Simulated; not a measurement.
CH₈B₂Si. Charge 0, multiplicity 1. The bonds changed during the relaxation, so this is another structure than the one it started from.

Cartesian coordinates in Å:
```
B 0.3510 -0.7842 -1.2699
B 0.2414 0.6245 -0.6595
C 0.0921 1.9249 0.1149
Si -0.3131 -1.3358 0.6671
H 1.4333 -1.3115 -1.3058
H -0.5417 -1.2066 -1.9577
H -0.8970 1.9884 0.5810
H 0.8297 1.9483 0.9260
H 0.2438 2.8037 -0.5159
H 0.5861 -0.9650 1.7989
H -0.3456 -2.8195 0.5832
H -1.6802 -0.8671 1.0377
```

Task: List the harmonic frequencies (cm⁻¹, unscaled) at PBE0-D4/def2-TZVP. (Estimate.)

Result: the program gave: 36, 116, 127, 195, 321, 381, 435, 479, 492, 704, 725, 792, 863, 874, 890, 943, 948, 1044, 1273, 1408, 1425, 1435, 2192, 2195, 2222, 2521, 2595, 3035, 3106, 3130.

Task: Is this a minimum?

Result: Yes, all 30 modes are real.

Task: Give the ideal-gas thermochemistry at 298.15 K and 1 bar (rigid rotor, harmonic oscillator; point group C1, symmetry number 1).

Result: Zero-point energy 220.7 kJ/mol; H(298) − E = 243.6 kJ/mol; entropy 353.0 J/(mol·K), of which translation 161.8, rotation 107.3, vibration 83.9; G(298) − E = 138.3 kJ/mol. Modes under 100 cm⁻¹ are hindered rotations or soft bends, so the harmonic entropy is rough.

Task: And at 400, 500, 600, 800 and 1000 K?

Result: 
```tsv
T (K)	H − E (kJ/mol)	S (J/mol/K)	G − E (kJ/mol)
400	256.9	391.3	100.4
500	272.1	425.2	59.5
600	289.1	456.1	15.4
800	327.1	510.6	-81.4
1000	369.4	557.7	-188.3
```

Wall times of runs on this molecule (12 atoms): PBE0-D4/def2-TZVP relaxation, 46 s; PBE0-D4/def2-TZVP vibrational analysis, 3.7 min. They ran on 2 threads of Intel Xeon at 2.7 GHz. The hosts were shared, and the program was a development build.
